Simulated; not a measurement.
Born–Oppenheimer molecular dynamics of ClH$_{3}$O$_{3}$Si (8 atoms, charge 0, multiplicity 1). It goes on from the last frame of an earlier run, with new velocities.

Computed with RKS PBE/STO-3G.

```
ensemble        : NVT, Langevin thermostat
time step       : 0.5 fs
steps asked     : 166
set temperature : 1500 K
friction        : 0.02 /fs
seed            : 941644
```

First frame:

```xyz
8
Properties=species:S:1:pos:R:3
Si -0.123 0.027 -0.150
Cl 0.077 -0.143 2.042
O 1.473 0.110 -0.686
H 1.952 -0.668 -0.206
O -0.774 1.294 -1.086
H -1.806 1.276 -0.988
O -0.984 -1.448 -0.337
H -1.048 -1.745 0.661
```

Problem. What does the run give?

Solution. All steps were run.

```json
{"steps done": "166", "time covered": "83 fs", "mean temperature over the second half": "1374 K", "spread of the potential energy over the second half": "30.9 meV per atom", "mean potential energy of the second half above the start": "97.9 meV per atom"}
```

A run of 0.083 ps of so small a system gives no equilibrium averages. Limits of this set-up: minimal basis.

Problem. What happens to the structure?

Solution. The same pairs are bonded in the first frame and the last. Pairs count as bonded within 1.25 times the sum of covalent radii (0.12 Å more for H–H). The details hang on the random start.

Problem. How do temperature and energy run in time?

Solution. 
```
time (fs)  T (K)  potential energy less start (eV)
        0   1312                             0.000
      6.5    714                             0.897
       13   1039                             0.865
     19.5   1451                             0.487
       26   1282                             0.643
     32.5    993                             0.744
       39   1305                             0.465
     45.5   1228                             0.666
       52   1281                             0.780
     58.5   1641                             0.413
       65   1075                             1.092
     71.5   1514                             0.776
       78   1574                             0.754
```

Time of the run: 5 min on 1 thread of Arm Neoverse V1, with other jobs on the host, peak memory 0.089 GiB.
